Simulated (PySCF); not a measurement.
Al(OH)(SiH3)2 (AlH₇OSi₂), SMILES [OH][Al]([SiH3])[SiH3]. Atoms are numbered in the order given.

```xyz
11

Al    -0.3125    -0.2870     0.0001
O     -1.5470    -1.4193     0.0017
H     -2.2473    -2.0621     0.0034
Si    -0.6996     1.8002    -1.2416
H      0.4952     2.7051    -1.2264
H     -1.8491     2.5722    -0.6630
H     -1.0389     1.5310    -2.6782
Si     1.7351    -0.8501     1.2405
H      2.7491     0.2530     1.2020
H      2.3916    -2.0778     0.6802
H      1.4414    -1.1372     2.6837
```

The structure is a stationary point at r2SCAN-D4/def2-SVP. The geometry has at least one imaginary mode, so it is a saddle point at that level. The structure was generated by enumeration; whether it is a known compound was not checked. The values are those of a single conformer.

The numbers are results of PySCF with B3LYP/def2-TZVP, not measurements.

Atomic charges (e):

| atom | IAO | meta-Löwdin |
|---|---|---|
| Al1 | 0.76 | 0.67 |
| O2 | [?] | -0.78 |
| H3 | [?] | 0.37 |
| Si4 | [?] | 0.11 |
| H5 | -0.11 | -0.08 |
| H6 | -0.10 | -0.08 |
| H7 | -0.10 | -0.08 |
| Si8 | [?] | 0.11 |
| H9 | -0.11 | -0.08 |
| H10 | -0.10 | -0.08 |
| H11 | -0.10 | -0.08 |

Problem. Some entries are withheld; supply them. (An estimate is asked for; the answer gives what the named calculation found.)

Solution. 
- O2, IAO: -0.82
- H3, IAO: 0.38
- Si4, IAO: 0.15
- Si8, IAO: 0.15
